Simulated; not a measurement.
Reactions of `C=C=[C](F)[SnH3]`.

Program: an electronic-structure code. Geometries: PBE0-D4/def2-TZVP. ΔE: electronic, gas phase. CCSD(T)/CBS adds triple-zeta CCSD(T) − MP2 to the extrapolated MP2 energy (def2 sets, frozen cores). This one scheme is used for every species, atoms too. Functionals use def2-TZVPP. No spin–orbit coupling; open shells (•) take unrestricted orbitals. Spin–orbit coupling would lower the free atoms: a little for C, F; strongly for Sn. def2 core potentials past Kr. Bonds to Se, Sn are less sure, by a few kJ/mol each and by 10 to 20 or more in all where they break to atoms, as the def2 sets lack core-valence functions. Scalar relativity is left out up to krypton. One conformer a species, not always the lowest.

| reaction | CCSD(T)/CBS(def2) (kJ/mol) |
| --- | --- |
| `C=C=[C](F)[SnH3]` + NH₃ → `[NH2][SnH3]` + `C=C=CF` | ? |
| `C=C=[C](F)[SnH3]` → 3 C• + F• + 5 H• + Sn• | ? |
| `C=C=[C](F)[SnH3]` + `C=N` → `C=[N][SnH3]` + `C=C=CF` | -2 |
| `C=C=[C](F)[SnH3]` → `FC1=[CH][SnH2][CH2]1` | -113 |
| `C=C=[C](F)[SnH3]` → `C[C]1=[C](F)[SnH2]1` | 8 |
| `C=C=[C](F)[SnH3]` + H₂ → `C=C=CF` + `[SnH4]` | -27 |
| `C=C=[C](F)[SnH3]` + `CO[SiH2]N` → `N[SiH2][O][SnH3]` + `C=C=C(C)F` | -129 |
| `C=C=[C](F)[SnH3]` + `CCN` → `CC[NH][SnH3]` + `C=C=CF` | ? |
| `C=C=[C](F)[SnH3]` + `C[SeH]` → `C[Se][SnH3]` + `C=C=CF` | -89 |
| `C=C=[C](F)[SnH3]` + H₂O → `C=C=C(O)F` + `[SnH4]` | 56 |

Task: Fill in the missing values. (An estimate is asked.)

Result: Computed: `C=C=[C](F)[SnH3]` + NH₃ → `[NH2][SnH3]` + `C=C=CF`: +0.7 kJ/mol; `C=C=[C](F)[SnH3]` → 3 C• + F• + 5 H• + Sn•: +3565.0 kJ/mol; `C=C=[C](F)[SnH3]` + `CCN` → `CC[NH][SnH3]` + `C=C=CF`: -3.1 kJ/mol.

Largest T1 diagnostic: 0.015, for `C[C]1=[C](F)[SnH2]1`.

Wall times of runs on species here (2 to 13 atoms): PBE0-D4/def2-TZVPP single point (19 runs), 0.05 to 3.5 s each; PBE0-D4/def2-TZVP vibrational analysis (14 runs), 0.15 s to 3.5 min each. They ran on 2 to 4 threads of various AMD EPYC and Arm Neoverse processors (where recorded). Some hosts were shared with other jobs. The program was a development build.
